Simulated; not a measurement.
## Nudged elastic band run: AsH$_{4}$In

input.yaml

```yaml
crystal:
  periodic: [false, false, false]
  atoms:
    - { symbol: As, position_ang: [0.534443, -1.498709, 0.357058] }
    - { symbol: In, position_ang: [0.173244, 1.073821, -0.055609] }
    - { symbol: H, position_ang: [-0.83519, -1.586584, 1.060457] }
    - { symbol: H, position_ang: [-0.082578, -1.824412, -1.017243] }
    - { symbol: H, position_ang: [0.567372, 1.755358, -1.619104] }
    - { symbol: H, position_ang: [-0.357282, 2.080525, 1.274441] }
basis:
  gaussian: { orbitals: def2-SVP }
hamiltonian:
  xc: pbe
  dispersion: d4
neb:
  order_check: false
  images: 7
  f_tol: 0.05
  max_iterations: 52
  final_atoms:
    - { symbol: As, position_ang: [-0.78080337, -1.42637769, -0.12003928] }
    - { symbol: In, position_ang: [0.00800115, 1.08276437, -0.11948459] }
    - { symbol: H, position_ang: [-0.20772068, -1.62590879, 1.29678536] }
    - { symbol: H, position_ang: [0.54471065, -1.85240465, -0.78206695] }
    - { symbol: H, position_ang: [0.68173022, 1.76170668, -1.58523606] }
    - { symbol: H, position_ang: [-0.24590898, 2.06021909, 1.31004152] }
  initial_path:
    images:
      - { positions_ang: [[0.534443, -1.498709, 0.357058], [0.173244, 1.073821, -0.055609], [-0.83519, -1.586584, 1.060457], [-0.082578, -1.824412, -1.017243], [0.567372, 1.755358, -1.619104], [-0.357282, 2.080525, 1.274441]] }
      - { positions_ang: [[0.3719117, -1.54101154, 0.30342354], [0.14656035, 1.03500232, -0.06125016], [-0.78972515, -1.54562235, 1.17901777], [0.04647431, -1.80305661, -1.0786813], [0.56112423, 1.76832715, -1.59579276], [-0.33633644, 2.08636003, 1.25328292]] }
      - { positions_ang: [[0.20938041, -1.58331409, 0.24978908], [0.11987669, 0.99618364, -0.06689132], [-0.7442603, -1.5046607, 1.29757853], [0.17552663, -1.78170122, -1.1401196], [0.55487646, 1.7812963, -1.57248153], [-0.31539089, 2.09219506, 1.23212483]] }
      - { positions_ang: [[0.04684911, -1.62561663, 0.19615462], [0.09319304, 0.95736496, -0.07253248], [-0.69879545, -1.46369905, 1.4161393], [0.30457894, -1.76034583, -1.2015579], [0.54862869, 1.79426545, -1.54917029], [-0.29444533, 2.09803009, 1.21096675]] }
      - { positions_ang: [[-0.11568218, -1.66791917, 0.14252016], [0.06650939, 0.91854629, -0.07817364], [-0.6533306, -1.4227374, 1.53470007], [0.43363125, -1.73899043, -1.2629962], [0.54238092, 1.80723461, -1.52585905], [-0.27349978, 2.10386511, 1.18980866]] }
      - { positions_ang: [[-0.28196248, -1.6075338, 0.0768803], [0.05188233, 0.95960081, -0.08850138], [-0.54192812, -1.47353025, 1.47522139], [0.4614011, -1.76734399, -1.14276389], [0.57721824, 1.79585262, -1.5407033], [-0.26660208, 2.09295361, 1.21986688]] }
      - { positions_ang: [[-0.44824278, -1.54714843, 0.01124044], [0.03725527, 1.00065533, -0.09882912], [-0.43052564, -1.52432309, 1.41574271], [0.48917095, -1.79569754, -1.02253157], [0.61205557, 1.78447064, -1.55554756], [-0.25970438, 2.0820421, 1.24992509]] }
      - { positions_ang: [[-0.61452308, -1.48676306, -0.05439942], [0.02262821, 1.04170985, -0.10915685], [-0.31912316, -1.57511594, 1.35626404], [0.5169408, -1.8240511, -0.90229926], [0.6468929, 1.77308866, -1.57039181], [-0.25280668, 2.07113059, 1.2799833]] }
      - { positions_ang: [[-0.78080337, -1.42637769, -0.12003928], [0.00800115, 1.08276437, -0.11948459], [-0.20772068, -1.62590879, 1.29678536], [0.54471065, -1.85240465, -0.78206695], [0.68173022, 1.76170668, -1.58523606], [-0.24590898, 2.06021909, 1.31004152]] }
```

Run as:

```bash
$ dft run input.yaml --threads 1 --pin off --max-ram 2048MiB --backend cpu --events-out ev --progress --plain --runs-dir out
```

Output, in part (warnings, iteration lines, the closing report on the highest movable image, with atoms numbered from 0):

```
NEB end point (image 0): max|allowed force component| = 1.254e-2 eV/Å (the criterion of neb.relax_end_points is 1.000e-2)
NEB end point (image 8): max|allowed force component| = 7.255e-3 eV/Å (the criterion of neb.relax_end_points is 1.000e-2)
NEB iter   1: max|band force component| = 3.506e0 eV/Å  barrier→ = 3.0081 eV  barrier← = 3.0081 eV  Δτ_max = 0.2000 Å  (214 SCF iters)
NEB iter   2: max|band force component| = 3.275e0 eV/Å  barrier→ = 2.1523 eV  barrier← = 2.1523 eV  Δτ_max = 0.1915 Å  (206 SCF iters)
NEB iter   3: max|band force component| = 2.365e0 eV/Å  barrier→ = 1.2279 eV  barrier← = 1.2279 eV  Δτ_max = 0.2000 Å  (196 SCF iters)
NEB iter   4: max|band force component| = 6.936e-1 eV/Å  barrier→ = 0.8155 eV  barrier← = 0.8155 eV  Δτ_max = 0.0764 Å  (183 SCF iters)
NEB iter   5: max|band force component| = 4.506e-1 eV/Å  barrier→ = 0.7679 eV  barrier← = 0.7679 eV  CI = image 4  Δτ_max = 0.0546 Å  (180 SCF iters)
NEB iter   6: max|band force component| = 1.585e-1 eV/Å  barrier→ = 0.7518 eV  barrier← = 0.7518 eV  CI = image 4  Δτ_max = 0.0105 Å  (182 SCF iters)
NEB iter   7: max|band force component| = 4.824e-2 eV/Å  barrier→ = 0.7509 eV  barrier← = 0.7509 eV  CI = image 4  Δτ_max = 0.0000 Å  (360 SCF iters)
Total energy: -66062.23094894 eV, -2427.7422087850 hartree
Atom 0 at    -0.079860    -1.151368     0.099352 Å, force     0.004027     0.048205    -0.004979 eV/Å
Atom 1 at     0.093230     1.342749    -0.115765 Å, force    -0.001280    -0.014770     0.001178 eV/Å
Atom 2 at    -0.526664    -1.944519     1.302064 Å, force    -0.005980    -0.011265     0.026403 eV/Å
Atom 3 at     0.239488    -2.191472    -0.945462 Å, force     0.003561    -0.015474    -0.023229 eV/Å
Atom 4 at     0.638106     1.807242    -1.679903 Å, force     0.001537    -0.003170     0.003497 eV/Å
Atom 5 at    -0.364292     2.137368     1.339714 Å, force    -0.001865    -0.003525    -0.002870 eV/Å
Dipole moment:     0.005207     0.075342    -0.006487 e Å
```

The forces met the threshold. A vibrational analysis at the climbing image gives one clearly imaginary mode, 484i cm⁻¹: a first-order saddle point.

Final band (atoms are numbered from 1 in the order of the input):

```tsv
image	path coordinate (Å)	energy (kJ/mol)	height of As1 over the plane of its neighbours (Å)
0	0.00	0.0	0.99
1	0.31	4.8	0.87
2	0.61	23.0	0.66
3	0.92	54.4	0.35
4	1.23	72.5	0.00
5	1.53	54.4	-0.35
6	1.84	23.0	-0.66
7	2.15	4.8	-0.87
8	2.46	0.0	-0.99
```

Time of the run: 4.7 min on 1 CPU thread of a shared host.
